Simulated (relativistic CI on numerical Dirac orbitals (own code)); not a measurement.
# Electric-dipole transitions in Cm⁶²⁺

Calculated at this level of theory: Dirac-Coulomb-Breit CI, orbitals from a KLI potential per configuration, QED by a radiative potential, unscaled Slater integrals (own radial code, finite nucleus).

CI space (outside the closed core [Ar] 3d10): 4s2 4p4, 4s2 4p3 4d, 4s 4p5, 4p6, 4s2 4p3 4f, 4s 4p4 4d, 4s 4p4 4f, 4s2 4p2 4d 4f, 4s 4p3 4d2, 4p5 4d, 4p5 4f, 4p4 4d2, 4p3 4d3, 4p3 4d2 4f. Double excitations out of closed p, d and f shells are left out; levels of such configurations are missing from the list, as are those of other unlisted configurations, and high levels can miss mixing partners.

```csv
λ vac (nm),Lower,Upper,A (s⁻¹),gf,Branching (%)
1.9102,4s2 4p4 3P_2 [1],4s2 4p3 4d 3P°_1 [31],1.49e+13,2.45e+00,99.4
1.9185,4s2 4p4 3P_2 [1],4s2 4p3 4d 3D°_2 [30],1.26e+13,3.48e+00,100.0
1.9209,4s2 4p4 1S_0 [2],4s2 4p3 4d 3D°_1 [32],1.23e+13,2.05e+00,96.7
1.9268,4s2 4p4 3P_2 [1],4s2 4p3 4d 3D°_3 [29],1.03e+13,4.03e+00,100.0
1.9295,4s2 4p4 3P_1 [11],4s2 4p3 4d 3P°_1 [120],7.48e+12,1.25e+00,70.8
1.9458,4s2 4p4 1D_2 [12],4s2 4p3 4d 1F°_3 [121],7.89e+12,3.13e+00,100.0
2.1251,4s2 4p3 4d 3D°_2 [3],4s 4p4 4d 3F_2 [54],2.87e+12,9.73e-01,30.1
2.1252,4s2 4p3 4d 3D°_3 [9],4s 4p4 4d 1D_2 [78],6.10e+12,2.07e+00,57.0
2.1284,4s2 4p3 4d 3D°_2 [3],4s 4p4 4d 3F_3 [53],2.23e+12,1.06e+00,21.7
2.1365,4s2 4p3 4d 3D°_2 [3],4s 4p4 4d 3D_2 [52],2.35e+12,8.06e-01,42.9
2.1382,4s2 4p3 4d 3F°_4 [7],4s 4p4 4d 3F_4 [71],6.35e+12,3.92e+00,68.3
2.1392,4s2 4p3 4d 3P°_0 [4],4s 4p4 4d 3D_1 [56],4.03e+12,8.29e-01,44.9
2.1468,4s2 4p3 4d 3D°_1 [5],4s 4p4 4d 3F_2 [54],2.25e+12,7.79e-01,23.6
2.1480,4s2 4p3 4d 3F°_3 [6],4s 4p4 4d 3F_2 [54],4.27e+12,1.48e+00,44.7
2.1514,4s2 4p3 4d 3F°_3 [6],4s 4p4 4d 3F_3 [53],7.87e+12,3.82e+00,76.8
2.1536,4s2 4p3 4d 3F°_4 [7],4s 4p4 4d 3D_3 [69],5.75e+12,2.80e+00,84.3
2.1682,4s2 4p3 4d 3D°_2 [3],4s 4p4 4d 3D_1 [50],5.59e+12,1.18e+00,93.3
2.1799,4s2 4p4 3P_2 [1],4s 4p5 1P°_1 [14],3.32e+12,7.10e-01,66.9
2.1888,4s2 4p3 4d 3D°_3 [9],4s 4p4 4d 3D_3 [73],4.48e+12,2.25e+00,55.8
2.2065,4s2 4p4 1D_2 [12],4s 4p5 3P°_1 [87],7.23e+12,1.58e+00,92.0
2.2072,4s2 4p3 4d 3G°_4 [26],4s 4p4 4d 3G_4 [191],3.92e+12,2.58e+00,79.6
2.2120,4s2 4p3 4d 3D°_2 [8],4s 4p4 4d 3D_3 [68],2.78e+12,1.43e+00,82.9
2.2121,4s2 4p3 4d 3D°_1 [10],4s 4p4 4d 1D_2 [72],2.98e+12,1.09e+00,51.8
2.2238,4s2 4p3 4d 3D°_3 [9],4s 4p4 4d 3F_4 [71],2.76e+12,1.84e+00,29.7
2.2521,4s2 4p3 4d 3D°_2 [3],4s 4p4 4d 5D_3 [48],1.34e+12,7.15e-01,82.1
2.2547,4s2 4p4 3P_2 [1],4s 4p5 3P°_2 [13],2.66e+12,1.01e+00,98.1
2.2557,4s2 4p3 4d 3F°_3 [6],4s 4p4 4d 3F_4 [49],1.62e+12,1.11e+00,93.2
2.2899,4s2 4p3 4d 3F°_4 [7],4s 4p4 4d 5F_5 [61],1.59e+12,1.38e+00,95.8
3.4425,4s 4p4 4d 3F_4 [49],4s 4p4 4f 5G°_5 [169],1.91e+12,3.73e+00,67.0
3.4963,4s2 4p3 4d 3F°_3 [6],4s2 4p3 4f 3G_4 [17],8.71e+11,1.44e+00,95.7
3.5175,4s2 4p3 4d 3D°_2 [3],4s2 4p3 4f 3F_3 [15],6.45e+11,8.38e-01,83.2
3.5221,4s 4p5 3P°_2 [13],4s 4p4 4d 3D_3 [73],1.80e+12,2.35e+00,22.4
3.5413,4s 4p5 1P°_1 [14],4s 4p4 4d 1D_2 [78],1.95e+12,1.83e+00,18.2
3.5725,4s2 4p4 3P_1 [11],4s2 4p3 4d 3P°_2 [44],1.59e+12,1.52e+00,54.0
3.6218,4s 4p5 3P°_2 [13],4s 4p4 4d 3P_2 [70],1.33e+12,1.31e+00,44.1
3.6379,4s2 4p4 1D_2 [12],4s2 4p3 4d 3P°_2 [44],1.35e+12,1.34e+00,46.0
3.6525,4s2 4p4 1D_2 [12],4s2 4p3 4d 1F°_3 [43],2.25e+12,3.15e+00,98.4
3.6958,4s2 4p4 3P_2 [1],4s2 4p3 4d 3D°_3 [9],1.76e+12,2.52e+00,100.0
3.7561,4s2 4p3 4f 3G_4 [17],4s2 4p2 4d 4f 3G°_5 [79],9.20e+11,2.14e+00,n/a
3.7772,4s2 4p3 4f 3F_3 [15],4s2 4p2 4d 4f 3G°_4 [75],7.33e+11,1.41e+00,n/a
3.7975,4s2 4p4 1S_0 [2],4s2 4p3 4d 3D°_1 [10],1.01e+12,6.54e-01,87.6
3.8742,4s2 4p4 3P_2 [1],4s2 4p3 4d 3D°_2 [8],6.04e+11,6.79e-01,100.0
3.9031,4s2 4p3 4f 3G_5 [23],4s2 4p2 4d 4f 3H°_6 [82],9.00e+11,2.67e+00,n/a
4.0977,4s2 4p3 4d 3F°_4 [7],4s2 4p3 4f 3G_5 [23],6.20e+11,1.72e+00,100.0
4.3654,4s2 4p3 4d 3D°_3 [9],4s2 4p3 4f 3F_4 [25],4.57e+11,1.18e+00,87.1
```

Terms are leading LS components. Brackets give the number of a level in order of energy, since labels repeat. The list gives strong lines, with weight on those to low levels, without lines whose two gauges differ by over a factor of 2.5, among the lowest 200 of 2773 levels, so that lines to higher ones, which can be the strongest, are missing. Levels whose partners in the same complex of configurations lie outside the list can be far off, and so can their lines. Rates are taken at the computed energies, electric ones in the length gauge.

At this charge energies of transitions that change n are usually good to better than 1 %, and those within a shell (Δn = 0) to a few per cent.

LS names give the leading component of a level, which can be under half, so a name can repeat, a term be missing and a line seem to break the LS rules.

Run time: the run behind this needed 3 s of wall time on one thread of Arm Neoverse V1. The host was shared, so the time is rough.
